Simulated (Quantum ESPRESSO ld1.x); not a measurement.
Results of a calculation; reference values are marked as such.
Pu LXXVI, configuration [Ar] 3d1.

Level of theory: Dirac Kohn-Sham, revPBE, spin-unpolarised, spherical densities, point nucleus; open shells fill j = l - 1/2 first (ld1.x of Quantum ESPRESSO 7.5).

Energy parts (eV):
total: -622478
kinetic: 811211
electron-nucleus: -1486749
Hartree: 60124
exchange-correlation: -7064

Orbitals (lengths in bohr, moments of r in powers of bohr; <r^-3> diverges for s and p1/2; r(max) is where P^2 peaks):
| orbital | occ. | eigenvalue (eV) | r(max) | <r^-3> | <r^4> | <r^2> |
|---|---|---|---|---|---|---|
| 1s1/2 | 2 | -128590 | 0.0078 | - | 1.737e-07 | 0.0002455 |
| 2s1/2 | 2 | -29299.6 | 0.047 | - | 0.00002252 | 0.003554 |
| 2p1/2 | 2 | -28543.6 | 0.034 | - | 0.00001278 | 0.002437 |
| 2p3/2 | 4 | -24218.7 | 0.043 | 38890 | 0.00002463 | 0.003556 |
| 3s1/2 | 2 | -11420.3 | 0.128 | - | 0.0006568 | 0.02099 |
| 3p1/2 | 2 | -11130.4 | 0.118 | - | 0.0005391 | 0.01857 |
| 3p3/2 | 4 | -9988.62 | 0.134 | 11260 | 0.0008300 | 0.02332 |
| 3d3/2 | 1 | -9619.06 | 0.102 | 2053 | 0.0004781 | 0.01688 |
| 3d5/2 | 0 | -9375.71 | 0.106 | 1564 | 0.0005405 | 0.01810 |

The highest occupied level is 3d3/2 at -9619.1 eV. For comparison, the ionisation energy in NIST's Atomic Spectra Database is 9700 eV (theoretical). In exact Kohn-Sham theory the highest level is minus the ionisation energy; the functional's error, spin-orbit coupling or QED terms that a run lacks, the filling of open shells and the uncertainty of a tabulated value can all part the two.

Beside tabulated values, note that spin-unpolarised runs miss the spin-polarisation part of the exchange energy of open shells.

Cost: the calculation behind this took 0.76 s (wall time) on one thread (processor not recorded).
